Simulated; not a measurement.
Which is lower?

The two ends of one reaction step of CH₅ClOSi, closed shell (PBE0-D4/def2-TZVP).

A:

Si1  (-0.575, 1.175, 0.139)
O2  (0.488, 0.203, -0.615)
C3  (0.780, -1.121, -0.217)
H4  (-0.562, 2.460, -0.583)
H5  (-0.252, 1.310, 1.579)
Cl6  (-2.477, 0.394, 0.057)
H7  (1.635, -1.466, -0.798)
H8  (1.034, -1.173, 0.847)
H9  (-0.070, -1.782, -0.410)
(Å)

B:

```
atom    x (Å)    y (Å)    z (Å)
 Si1  -1.1109   1.5642   0.3575
  O2   0.2888   0.5093  -0.6117
  C3   0.7111  -0.7976  -0.1843
  H4   1.0379   1.0716  -0.8359
  H5  -0.6765   0.8590   1.6430
 Cl6  -2.6266   0.1430  -0.1180
  H7   1.2980  -1.2633  -0.9766
  H8   1.2818  -0.7259   0.7420
  H9  -0.2036  -1.3603  -0.0160
```

Computed with an electronic-structure code (basis: def2-TZVPP); correlated methods freeze the cores. B3LYP uses VWN-RPA correlation.

Which structure is lower at CCSD(T), and by how much? (Judge from chemistry; the value comes from the calculation.)

By the calculation: A, by 53.73 kcal/mol (electronic energy, against the other). By their contacts, A is CH₅ClOSi ([CH3][O][SiH2][Cl]) and B is CH₅ClOSi ([CH3][OH][SiH][Cl]).

All methods give the same order:

```json
{"method": "SPW92", "E(B) − E(A) (kcal/mol)": "48.99"}
{"method": "PBE-D4", "E(B) − E(A) (kcal/mol)": "49.15"}
{"method": "BLYP-D4", "E(B) − E(A) (kcal/mol)": "49.54"}
{"method": "r2SCAN-D4", "E(B) − E(A) (kcal/mol)": "55.43"}
{"method": "B97M-V", "E(B) − E(A) (kcal/mol)": "52.98"}
{"method": "PBE0-D4", "E(B) − E(A) (kcal/mol)": "52.33"}
{"method": "B3LYP-D4", "E(B) − E(A) (kcal/mol)": "52.32"}
{"method": "r2SCAN0-D4", "E(B) − E(A) (kcal/mol)": "56.25"}
{"method": "BHLYP-D4", "E(B) − E(A) (kcal/mol)": "55.78"}
{"method": "CAM-B3LYP-D4", "E(B) − E(A) (kcal/mol)": "54.40"}
{"method": "wB97X-V", "E(B) − E(A) (kcal/mol)": "55.21"}
{"method": "wB97M-V", "E(B) − E(A) (kcal/mol)": "51.40"}
{"method": "B2PLYP", "E(B) − E(A) (kcal/mol)": "54.61"}
{"method": "PBE-QIDH", "E(B) − E(A) (kcal/mol)": "56.08"}
{"method": "RPA on PBE", "E(B) − E(A) (kcal/mol)": "52.13"}
{"method": "HF", "E(B) − E(A) (kcal/mol)": "59.88"}
{"method": "MP2", "E(B) − E(A) (kcal/mol)": "56.73"}
{"method": "CCSD", "E(B) − E(A) (kcal/mol)": "54.49"}
{"method": "CCSD(T)", "E(B) − E(A) (kcal/mol)": "53.73"}
```

The T1 diagnostic stays at or below 0.011.

Labels in which every atom is bracketed show which atoms are joined, not bond orders.

For scale, one of the runs: CCSD(T)/def2-TZVPP, 216 basis functions, launched by `dft run in.yaml --threads 4 --pin off --events-out ev --progress --plain --max-ram 9574MiB`. The run took 42 s on 4 CPU threads of an Arm Neoverse V2 (shared host), with 3.1 GiB of host memory at its peak.
